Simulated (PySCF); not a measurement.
C4H9ClGe.
SMILES with atom numbers: `[CH3:1]/[C:2](=[CH:3]\[Cl:4])[CH2:5][GeH3:6]` (hydrogens: H7, H8, H9 on C1; H10 on C3; H11, H12 on C5; H13, H14, H15 on Ge6)

Computed by this run: PySCF 2.14.0, PBE0-D3(BJ)/def2-SVP geometry optimisation, gas phase; density fitting, grid level 1; the optimiser is geomeTRIC in internal coordinates, started from a GFN2-xTB structure.

Step 0: E = -73304.8503 eV
```
atom  x, y, z in Å  |  force x, y, z in eV/Å
C1      1.2834   -0.9983    0.5364   -0.062   0.430  -0.115
C2      0.7480    0.1402   -0.2688   -0.293  -0.701   0.136
C3      1.3664    1.3061   -0.4067    0.520   0.283   0.136
Cl4     2.8880    1.6873    0.3166    0.118   0.083   0.048
C5     -0.5790   -0.0836   -0.9154   -0.060   0.226   0.410
Ge6    -2.0763    0.0118    0.3849    0.511  -0.123  -0.621
H7      2.2157   -0.7308    1.0248    0.330   0.031   0.202
H8      1.4556   -1.8622   -0.1053    0.044  -0.374  -0.208
H9      0.5530   -1.2850    1.2949   -0.178  -0.204   0.274
H10     0.9653    2.1188   -0.9918   -0.195   0.373  -0.276
H11    -0.5983   -1.0659   -1.3903   -0.109  -0.334  -0.165
H12    -0.7569    0.6638   -1.6893   -0.184   0.220  -0.239
H13    -2.0039    1.2640    1.1929    0.154   0.798   0.415
H14    -3.3867   -0.0122   -0.3370   -0.717  -0.008  -0.497
H15    -2.0786   -1.1460    1.3322    0.118  -0.700   0.501
```

Problem. Estimate the geometry and energy of step 1. (The exact step hangs on the optimiser's Hessian estimate; all steps are aligned on step 0, rigid shifts and turns removed.)

Solution. E = -73304.9408 eV, largest force 0.232 eV/Å
```
atom  x, y, z in Å  |  force x, y, z in eV/Å
C1      1.2983   -1.0042    0.5466   -0.003  -0.081   0.030
C2      0.7487    0.1312   -0.2543    0.038   0.059   0.015
C3      1.3815    1.3039   -0.4058   -0.033   0.070  -0.033
Cl4     2.9072    1.7056    0.3060   -0.035  -0.029  -0.014
C5     -0.5879   -0.0671   -0.9006   -0.044  -0.062  -0.092
Ge6    -2.0975    0.0097    0.3722   -0.134   0.019   0.152
H7      2.2500   -0.7417    1.0248   -0.002  -0.004  -0.010
H8      1.4598   -1.8849   -0.0994   -0.003   0.028   0.024
H9      0.5865   -1.3142    1.3301    0.021   0.003  -0.013
H10     0.9637    2.1197   -1.0026    0.031  -0.032   0.026
H11    -0.6319   -1.0508   -1.4013   -0.008   0.046   0.022
H12    -0.7803    0.6967   -1.6709    0.005  -0.009   0.039
H13    -2.0023    1.3293    1.1845   -0.032  -0.185  -0.113
H14    -3.4438   -0.0301   -0.4048    0.207   0.000   0.104
H15    -2.0563   -1.1952    1.3536   -0.008   0.180  -0.139
```

The energy changes by -0.0905 eV. The first-order estimate −F·Δx gives -0.2322 eV and the mean of the old and new forces, exact on a quadratic surface, -0.0940 eV. The step makes an angle of 53° with the force vector and moves no atom by more than 0.090 Å.

The cost below is that of the whole optimisation. Time: 61 s; peak memory 0.69 GiB. Hardware: Arm Neoverse V1, one thread, no GPU (shared host).
